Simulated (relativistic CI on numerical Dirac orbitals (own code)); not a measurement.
## Calculated levels, Ac⁺

These numbers are calculated, not measured: Dirac-Coulomb-Breit CI, separate exchange-only KLI orbitals for each configuration, model QED, valence Slater integrals scaled by 0.85, P86 correlation energy added to each configuration (own radial code, finite nucleus).

CI space (outside the closed core [Rn]): 7s2, 7s.6d, 6d2, 7s.7p, 6d.7p, 7s.5f, 7p2, 7s.7d, 5f.6d, 5f2, 6d.7d, 7s.8s, 5f.7p, 6d.6f, 7d2, 7s.8p, 5g.6d, 7s.9s, 6f2, 7s.6f, 7s.8d, 5f.7d, 7p.7d, 7s.9p, 7s.7f, 7s.10s, 7s.9d, 5f.6f, 6f.7p, 7s.5g, 5g2, 5f.5g, 5g.7p, 6f.7d. Levels of other configurations are missing.

```tsv
No.	Configuration	Term	J	E (cm⁻¹)	%	Next component (%)	jj configuration (%)
1	7s2	1S	0	0.0	93	4 6d2 1S	closed (93)
2	7s.6d	3D	1	4654.4	99	1 5f.7p 3D	7s 6d3/2 (99)
3	7s.6d	3D	2	4988.5	90	8 1D	7s 6d3/2 (83)
4	7s.6d	3D	3	6263.2	99	1 5f.7p 3D	7s 6d5/2 (99)
5	7s.6d	1D	2	8092.4	65	24 6d2 1D	7s 6d5/2 (66)
6	6d2	3F	2	12546.1	97	2 7s.6d 1D	6d3/2^2 (71)
7	6d2	3F	3	13585.6	99	1 5f2 3F	6d3/2 6d5/2 (99)
8	6d2	3F	4	14807.9	97	2 1G	6d5/2^2 (67)
9	6d2	3P	0	16902.6	93	3 1S	6d3/2^2 (75)
10	6d2	3P	1	17645.0	97	2 5f2 3P	6d3/2 6d5/2 (97)
11	6d2	3P	2	18027.5	84	9 1D	6d3/2 6d5/2 (68)
12	7s.7p	3P°	0	19095.0	97	3 6d.7p 3P°	7s 7p1/2 (97)
13	6d2	1G	4	19934.0	95	2 3F	6d3/2 6d5/2 (65)
14	7s.7p	3P°	1	20404.4	85	7 1P°	7s 7p1/2 (81)
15	6d2	1D	2	20678.2	63	17 7s.6d 1D	6d5/2^2 (68)
16	6d.7p	3F°	2	25410.9	50	24 7s.7p 3P°	6d3/2 7p1/2 (66)
17	7s.7p	3P°	2	25732.4	68	21 6d.7p 3F°	7s 7p3/2 (68)
18	6d2	1S	0	26387.8	81	6 7p2 1S	6d5/2^2 (69)
19	6d.7p	1P°	1	28135.8	32	28 7s.7p 1P°	6d3/2 7p1/2 (54)
20	6d.7p	3F°	3	28681.5	71	14 7s.5f 3F°	6d5/2 7p1/2 (66)
21	6d.7p	1D°	2	30551.7	47	19 3P°	6d5/2 7p1/2 (71)
22	6d.7p	3D°	1	31942.1	65	23 7s.7p 1P°	6d5/2 7p3/2 (26)
23	6d.7p	1F°	3	32338.3	42	29 7s.5f 1F°	6d3/2 7p3/2 (52)
24	6d.7p	3D°	2	32548.8	65	20 1D°	6d3/2 7p3/2 (77)
25	6d.7p	3F°	4	32615.2	75	24 7s.5f 3F°	6d5/2 7p3/2 (75)
26	6d.7p	3D°	3	35172.4	73	11 7s.5f 1F°	6d5/2 7p3/2 (82)
27	6d.7p	3P°	0	35441.9	91	7 5f.6d 3P°	6d3/2 7p3/2 (91)
28	6d.7p	3P°	1	35448.8	83	6 5f.6d 3P°	6d3/2 7p3/2 (64)
29	6d.7p	3P°	2	36050.2	66	14 1D°	6d5/2 7p3/2 (78)
30	7s.5f	3F°	2	39835.5	73	15 5f.6d 3F°	7s 5f5/2 (73)
31	7s.5f	3F°	3	40618.4	68	15 5f.6d 3F°	7s 5f5/2 (43)
32	7s.5f	3F°	4	41849.4	62	18 6d.7p 3F°	7s 5f7/2 (62)
33	5f.6d	3H°	4	43145.6	78	21 1G°	5f5/2 6d3/2 (97)
34	6d.7p	1P°	1	43145.9	43	30 7s.7p 1P°	6d5/2 7p3/2 (39)
35	5f.6d	1G°	4	44504.2	75	21 3H°	5f5/2 6d5/2 (43)
36	5f.6d	3H°	5	44511.9	100		5f5/2 6d5/2 (52)
37	7s.5f	1F°	3	44890.0	45	27 6d.7p 1F°	7s 5f7/2 (33)
38	5f.6d	3H°	6	45868.9	99		5f7/2 6d5/2 (99)
39	5f.6d	3F°	2	46663.4	79	10 7s.5f 3F°	5f5/2 6d3/2 (65)
40	5f.6d	3F°	3	47422.4	83	11 7s.5f 3F°	5f5/2 6d5/2 (46)
41	5f.6d	3F°	4	48386.5	80	11 7s.5f 3F°	5f7/2 6d5/2 (66)
42	5f.6d	1D°	2	49909.6	89	5 3F°	5f7/2 6d5/2 (45)
43	7s.8s	3S	1	50948.5	95	3 6d.7d 3S	7s 8s (95)
44	7p2	3P	0	52310.6	62	27 7s.8s 1S	7p1/2^2 (53)
45	5f.6d	3G°	3	52640.2	99		5f5/2 6d3/2 (73)
46	5f.6d	3G°	4	53537.7	100		5f5/2 6d5/2 (50)
47	7s.8s	1S	0	53901.1	68	22 7p2 3P	7s 8s (68)
48	5f.6d	3G°	5	54643.8	99	1 6d.6f 3G°	5f7/2 6d5/2 (78)
49	7s.7d	1D	2	54652.4	45	34 7p2 1D	7p1/2 7p3/2 (46)
50	5f.6d	3D°	1	54903.5	94	4 6d.7p 3D°	5f5/2 6d5/2 (55)
51	7p2	3P	1	55036.7	81	12 6d.7d 3P	7p1/2 7p3/2 (81)
52	5f.6d	3D°	2	55387.9	93	4 6d.7p 3D°	5f5/2 6d5/2 (47)
53	5f.6d	3P°	0	55767.2	91	6 6d.7p 3P°	5f5/2 6d5/2 (91)
54	5f.6d	3D°	3	55946.7	94	4 6d.7p 3D°	5f7/2 6d3/2 (40)
55	5f.6d	3P°	1	56033.1	88	6 6d.7p 3P°	5f5/2 6d5/2 (37)
56	6d.7d	3G	3	56603.7	59	19 5f.7p 3G	6d3/2 7d3/2 (76)
57	7s.7d	3D	1	56666.5	60	35 6d.7d 3D	7s 7d3/2 (60)
58	5f.6d	3P°	2	56737.5	90	7 6d.7p 3P°	5f7/2 6d3/2 (56)
59	7s.7d	3D	2	56985.7	77	15 6d.7d 3D	7s 7d3/2 (58)
60	7s.7d	3D	3	57419.7	71	18 6d.7d 3D	7s 7d5/2 (71)
61	7p2	3P	2	57708.1	30	22 7s.7d 1D	6d3/2 7d5/2 (36)
62	6d.7d	3G	4	58053.7	78	15 5f.7p 3G	6d3/2 7d5/2 (66)
63	6d.7d	1F	3	58173.5	47	18 7s.7d 3D	6d3/2 7d5/2 (60)
64	6d.7d	3D	1	58181.2	36	34 7s.7d 3D	6d3/2 7d3/2 (63)
65	6d.7d	3F	2	58650.2	71	10 3D	6d3/2 7d3/2 (66)
66	5f.6d	1F°	3	59394.4	70	10 7s.6f 1F°	5f7/2 6d5/2 (44)
67	6d.7d	3D	2	59445.2	50	15 7s.7d 3D	6d5/2 7d3/2 (38)
68	6d.7d	1P	1	59885.7	43	23 3D	6d3/2 7d5/2 (44)
69	6d.7d	3G	5	59894.9	88	12 5f.7p 3G	6d5/2 7d5/2 (88)
70	6d.7d	3F	3	59989.2	56	20 1F	6d5/2 7d3/2 (46)
```

Energies count from the lowest computed level; ° marks odd parity. Filled j subshells are mostly left out of the jj labels.

The mean weight of the leading LS term, summed over parents, in these 70 levels is 75 %, and that of the leading jj configuration (from the same eigenvectors) 66 %.

For a near-neutral ion this model can misplace configurations by up to about 10,000 cm⁻¹ (more where the count of f electrons changes) and terms by 10 to 25 % of their spread. Rates follow the energies as ν³ (E1, M1) or ν⁵ (E2), so they and the lifetimes can be off by large factors. The fine structure of a lone outer electron comes out too small, for d and f at times inverted, and misplaced configurations move strength between like terms. 19 of the 24 excited levels that our extract of the measured tables holds in this range could be paired (the sources list more); they are missed by 1669 cm⁻¹ on average and 8884 at most, and levels without a partner can miss by more.

LS names give the leading component of a level, which can be under half, so a name can repeat, a term be missing and a line seem to break the LS rules.

Time and hardware: the run behind this took 6.5 s on one thread (processor not recorded).
